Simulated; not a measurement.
# Nudged elastic band run: C₂H₆AlBO

The input (input.yaml):

```yaml
crystal:
  periodic: [false, false, false]
  atoms:
    - { symbol: C, position_ang: [-1.067375, 0.619876, 0.815753] }
    - { symbol: C, position_ang: [-0.03033, -0.012426, 0.228255] }
    - { symbol: Al, position_ang: [1.191754, -1.029243, 1.361306] }
    - { symbol: B, position_ang: [0.13055, 0.105895, -1.307732] }
    - { symbol: O, position_ang: [-0.794158, 0.834874, -2.019188] }
    - { symbol: H, position_ang: [-1.251108, 0.589274, 1.881541] }
    - { symbol: H, position_ang: [-1.776706, 1.198257, 0.23896] }
    - { symbol: H, position_ang: [2.447354, -1.813763, 0.765363] }
    - { symbol: H, position_ang: [0.892998, -1.05424, 2.931853] }
    - { symbol: H, position_ang: [1.024981, -0.40962, -1.905362] }
    - { symbol: H, position_ang: [-0.702561, 0.914117, -2.970049] }
magnetization:
  spin_polarized: true
basis:
  gaussian: { orbitals: "6-31G" }
hamiltonian:
  xc: { name: BHLYP }
  dispersion: d4
neb:
  order_check: false
  images: 5
  f_tol: 0.05
  max_iterations: 43
  final_atoms:
    - { symbol: C, position_ang: [-0.93014518, -0.26754676, 0.97186597] }
    - { symbol: C, position_ang: [-0.13676444, -0.89756895, 0.06706155] }
    - { symbol: Al, position_ang: [1.81900238, 0.48273352, 1.06863622] }
    - { symbol: B, position_ang: [0.21576553, -0.27006885, -1.2959488] }
    - { symbol: O, position_ang: [-0.05108361, 1.0782714, -1.44012359] }
    - { symbol: H, position_ang: [-1.23950947, -0.7293563, 1.89445482] }
    - { symbol: H, position_ang: [-1.32641149, 0.71248893, 0.77167718] }
    - { symbol: H, position_ang: [0.17213133, -1.91404285, 0.26719901] }
    - { symbol: H, position_ang: [0.72654984, 1.12458352, 2.18303034] }
    - { symbol: H, position_ang: [0.67610384, -0.8908691, -2.19540104] }
    - { symbol: H, position_ang: [0.13976026, 1.51437644, -2.27175166] }
  initial_path:
    images:
      - { positions_ang: [[-1.067375, 0.619876, 0.815753], [-0.03033, -0.012426, 0.228255], [1.191754, -1.029243, 1.361306], [0.13055, 0.105895, -1.307732], [-0.794158, 0.834874, -2.019188], [-1.251108, 0.589274, 1.881541], [-1.776706, 1.198257, 0.23896], [2.447354, -1.813763, 0.765363], [0.892998, -1.05424, 2.931853], [1.024981, -0.40962, -1.905362], [-0.702561, 0.914117, -2.970049]] }
      - { positions_ang: [[-1.02448196, 0.59415158, 0.81446164], [0.00941292, -0.00944693, 0.24259566], [1.21424308, -1.04729901, 1.37331341], [0.26098721, 0.12291626, -1.29033965], [-0.66037288, 0.86585273, -2.06754058], [-1.24110016, 0.55691603, 1.87179344], [-1.72868627, 1.19479291, 0.22404224], [1.98447465, -1.52427294, 0.52661902], [0.91988654, -1.11670203, 2.9570813], [1.15514066, -0.40008497, -1.82406587], [-0.8241048, 0.70617738, -2.80726061]] }
      - { positions_ang: [[-0.98158892, 0.56842715, 0.81317028], [0.04915584, -0.00646785, 0.25693633], [1.23673216, -1.06535502, 1.38532082], [0.39142441, 0.13993752, -1.2729473], [-0.52658775, 0.89683145, -2.11589316], [-1.23109232, 0.52455805, 1.86204589], [-1.68066653, 1.19132882, 0.20912447], [1.5215953, -1.23478288, 0.28787504], [0.94677508, -1.17916406, 2.9823096], [1.28530033, -0.39054994, -1.74276974], [-0.94564859, 0.49823776, -2.64447223]] }
      - { positions_ang: [[-0.93869588, 0.54270273, 0.81187892], [0.08889876, -0.00348878, 0.27127699], [1.25922124, -1.08341104, 1.39732823], [0.52186162, 0.15695878, -1.25555496], [-0.39280263, 0.92781018, -2.16424573], [-1.22108448, 0.49220008, 1.85229833], [-1.6326468, 1.18786473, 0.19420671], [1.05871594, -0.94529282, 0.04913105], [0.97366362, -1.24162609, 3.00753789], [1.41545999, -0.3810149, -1.6614736], [-1.06719239, 0.29029814, -2.48168384]] }
      - { positions_ang: [[-0.93584565, 0.27261957, 0.86520794], [0.01367769, -0.3015155, 0.20320518], [1.44581496, -0.56136285, 1.28776423], [0.41982959, 0.01461624, -1.26901957], [-0.27889629, 0.97796392, -1.92287169], [-1.22722614, 0.08501462, 1.8663505], [-1.53056836, 1.02940613, 0.38669686], [0.76318774, -1.2682095, 0.12182037], [0.89129236, -0.45288956, 2.73270204], [1.16900794, -0.5509663, -1.83944942], [-0.66487484, 0.69832424, -2.41170645]] }
      - { positions_ang: [[-0.93299541, 0.0025364, 0.91853695], [-0.06154337, -0.59954223, 0.13513336], [1.63240867, -0.03931466, 1.17820022], [0.31779756, -0.12772631, -1.28248418], [-0.16498995, 1.02811766, -1.68149764], [-1.23336781, -0.32217084, 1.88040266], [-1.42848993, 0.87094753, 0.57918702], [0.46765954, -1.59112618, 0.19450969], [0.8089211, 0.33584698, 2.45786619], [0.92255589, -0.7209177, -2.01742523], [-0.26255729, 1.10635034, -2.34172905]] }
      - { positions_ang: [[-0.93014518, -0.26754676, 0.97186597], [-0.13676444, -0.89756895, 0.06706155], [1.81900238, 0.48273352, 1.06863622], [0.21576553, -0.27006885, -1.2959488], [-0.05108361, 1.0782714, -1.44012359], [-1.23950947, -0.7293563, 1.89445482], [-1.32641149, 0.71248893, 0.77167718], [0.17213133, -1.91404285, 0.26719901], [0.72654984, 1.12458352, 2.18303034], [0.67610384, -0.8908691, -2.19540104], [0.13976026, 1.51437644, -2.27175166]] }
```

Command:

```bash
$ dft run input.yaml --threads 1 --pin off --max-ram 2048MiB --backend cpu --events-out ev --progress --plain --runs-dir out
```

Output, in part (warnings, iteration lines, the closing report on the highest movable image, with atoms numbered from 0):

```
NEB end point (image 0): max|allowed force component| = 1.506e-2 eV/Å (the criterion of neb.relax_end_points is 1.000e-2)
NEB end point (image 6): max|allowed force component| = 1.484e-2 eV/Å (the criterion of neb.relax_end_points is 1.000e-2)
NEB iter   1: max|band force component| = 4.682e1 eV/Å  barrier→ = 9.5767 eV  barrier← = 9.2047 eV  Δτ_max = 0.2000 Å  (375 SCF iters)
NEB iter   2: max|band force component| = 5.406e0 eV/Å  barrier→ = 5.9044 eV  barrier← = 5.5324 eV  Δτ_max = 0.1976 Å  (337 SCF iters)
NEB iter   3: max|band force component| = 3.450e0 eV/Å  barrier→ = 5.3647 eV  barrier← = 4.9927 eV  Δτ_max = 0.1999 Å  (248 SCF iters)
NEB iter   4: max|band force component| = 2.863e0 eV/Å  barrier→ = 4.2823 eV  barrier← = 3.9103 eV  Δτ_max = 0.1025 Å  (205 SCF iters)
NEB iter   5: max|band force component| = 2.889e0 eV/Å  barrier→ = 3.5238 eV  barrier← = 3.1518 eV  Δτ_max = 0.0998 Å  (228 SCF iters)
NEB iter   6: max|band force component| = 2.770e0 eV/Å  barrier→ = 3.2633 eV  barrier← = 2.8912 eV  Δτ_max = 0.0994 Å  (195 SCF iters)
NEB iter   7: max|band force component| = 1.169e1 eV/Å  barrier→ = 3.4490 eV  barrier← = 3.0770 eV  Δτ_max = 0.0502 Å  (187 SCF iters)
NEB iter   8: max|band force component| = 6.351e0 eV/Å  barrier→ = 3.4887 eV  barrier← = 3.1167 eV  Δτ_max = 0.0992 Å  (201 SCF iters)
NEB iter   9: max|band force component| = 1.736e0 eV/Å  barrier→ = 3.4206 eV  barrier← = 3.0486 eV  Δτ_max = 0.1988 Å  (198 SCF iters)
NEB iter  10: max|band force component| = 1.271e0 eV/Å  barrier→ = 3.2799 eV  barrier← = 2.9079 eV  Δτ_max = 0.2000 Å  (202 SCF iters)
NEB iter  11: max|band force component| = 9.860e-1 eV/Å  barrier→ = 3.0719 eV  barrier← = 2.6999 eV  Δτ_max = 0.2000 Å  (200 SCF iters)
NEB iter  12: max|band force component| = 1.140e0 eV/Å  barrier→ = 2.6323 eV  barrier← = 2.2602 eV  Δτ_max = 0.0976 Å  (180 SCF iters)
NEB iter  13: max|band force component| = 8.923e-1 eV/Å  barrier→ = 2.1088 eV  barrier← = 1.7367 eV  Δτ_max = 0.0999 Å  (171 SCF iters)
NEB iter  14: max|band force component| = 2.567e0 eV/Å  barrier→ = 1.7340 eV  barrier← = 1.3620 eV  CI = image 3  Δτ_max = 0.2000 Å  (170 SCF iters)
NEB iter  15: max|band force component| = 2.101e0 eV/Å  barrier→ = 2.1534 eV  barrier← = 1.7814 eV  CI = image 3  Δτ_max = 0.2000 Å  (268 SCF iters)
NEB iter  16: max|band force component| = 1.940e0 eV/Å  barrier→ = 3.6885 eV  barrier← = 3.3164 eV  CI = image 3  Δτ_max = 0.1962 Å  (195 SCF iters)
NEB iter  17: max|band force component| = 1.592e0 eV/Å  barrier→ = 3.4240 eV  barrier← = 3.0520 eV  CI = image 3  Δτ_max = 0.1957 Å  (162 SCF iters)
NEB iter  18: max|band force component| = 1.298e0 eV/Å  barrier→ = 3.2523 eV  barrier← = 2.8802 eV  CI = image 3  Δτ_max = 0.1949 Å  (169 SCF iters)
NEB iter  19: max|band force component| = 6.740e-1 eV/Å  barrier→ = 3.0997 eV  barrier← = 2.7276 eV  CI = image 3  Δτ_max = 0.1957 Å  (175 SCF iters)
NEB iter  20: max|band force component| = 1.195e0 eV/Å  barrier→ = 3.0667 eV  barrier← = 2.6947 eV  CI = image 3  Δτ_max = 0.0588 Å  (188 SCF iters)
NEB iter  21: max|band force component| = 4.546e-1 eV/Å  barrier→ = 3.0429 eV  barrier← = 2.6709 eV  CI = image 3  Δτ_max = 0.0485 Å  (181 SCF iters)
NEB iter  22: max|band force component| = 2.218e-1 eV/Å  barrier→ = 3.0245 eV  barrier← = 2.6525 eV  CI = image 3  Δτ_max = 0.0838 Å  (176 SCF iters)
NEB iter  23: max|band force component| = 8.343e-1 eV/Å  barrier→ = 3.0316 eV  barrier← = 2.6596 eV  CI = image 3  Δτ_max = 0.0361 Å  (171 SCF iters)
NEB iter  24: max|band force component| = 3.018e-1 eV/Å  barrier→ = 3.0156 eV  barrier← = 2.6436 eV  CI = image 3  Δτ_max = 0.0229 Å  (154 SCF iters)
NEB iter  25: max|band force component| = 2.285e-1 eV/Å  barrier→ = 3.0121 eV  barrier← = 2.6401 eV  CI = image 3  Δτ_max = 0.0354 Å  (153 SCF iters)
NEB iter  26: max|band force component| = 1.829e-1 eV/Å  barrier→ = 3.0097 eV  barrier← = 2.6377 eV  CI = image 3  Δτ_max = 0.0414 Å  (158 SCF iters)
NEB iter  27: max|band force component| = 1.375e-1 eV/Å  barrier→ = 3.0082 eV  barrier← = 2.6362 eV  CI = image 3  Δτ_max = 0.0340 Å  (153 SCF iters)
NEB iter  28: max|band force component| = 7.614e-2 eV/Å  barrier→ = 3.0074 eV  barrier← = 2.6354 eV  CI = image 3  Δτ_max = 0.0167 Å  (152 SCF iters)
NEB iter  29: max|band force component| = 2.686e-2 eV/Å  barrier→ = 3.0071 eV  barrier← = 2.6351 eV  CI = image 3  Δτ_max = 0.0000 Å  (423 SCF iters)
Total energy: -11484.27698131 eV, -422.0393947407 hartree
Atom 0 at    -1.155634     0.365304     0.857387 Å, force    -0.020338     0.002782     0.015512 eV/Å
Atom 1 at     0.058477    -0.031618     0.277730 Å, force     0.001056    -0.013442    -0.022195 eV/Å
Atom 2 at     1.484446    -0.844281     1.360006 Å, force     0.005391     0.005214     0.006495 eV/Å
Atom 3 at     0.341349     0.085219    -1.229460 Å, force     0.024711     0.003277     0.015834 eV/Å
Atom 4 at    -0.374498     0.990415    -1.972829 Å, force    -0.002706    -0.002016    -0.014215 eV/Å
Atom 5 at    -1.242027     0.624583     1.902151 Å, force     0.009379     0.000917    -0.003111 eV/Å
Atom 6 at    -2.074155     0.378619     0.288939 Å, force     0.008061    -0.002294     0.002672 eV/Å
Atom 7 at     0.313448    -1.593871     0.256130 Å, force    -0.004526     0.004553    -0.002355 eV/Å
Atom 8 at     1.673551    -0.585281     2.931427 Å, force    -0.006841    -0.001287    -0.000879 eV/Å
Atom 9 at     1.206807    -0.549167    -1.748665 Å, force    -0.006943    -0.003465     0.000272 eV/Å
Atom 10 at    -0.166365     1.103077    -2.902116 Å, force    -0.007242     0.005760     0.001969 eV/Å
Dipole moment:     0.090060     0.019096    -0.236672 e Å
```

The run converged. Neighbouring images differ by up to 2.5 eV, so the band resolves the path poorly. A vibrational analysis at the climbing image gives one clearly imaginary mode, 1589i cm⁻¹: a first-order saddle point. Limits of this set-up: no polarisation functions.

Final band (atoms are numbered from 1 in the order of the input):

| image | path coordinate (Å) | energy (kJ/mol) | Al3–H8 (Å) | C2–H8 (Å) |
| --- | --- | --- | --- | --- |
| 0 | 0.00 | 0.0 | 1.60 | 3.11 |
| 1 | 1.12 | 5.9 | 1.59 | 3.05 |
| 2 | 2.23 | 49.9 | 1.58 | 2.62 |
| 3 | 3.35 | 290.1 | 1.78 | 1.58 |
| 4 | 4.77 | 83.5 | 2.35 | 1.09 |
| 5 | 6.19 | 48.8 | 2.77 | 1.08 |
| 6 | 7.60 | 35.9 | 3.02 | 1.08 |

Run time: 11 min on 1 thread of Arm Neoverse V2, on a shared host, peak memory 0.21 GiB.
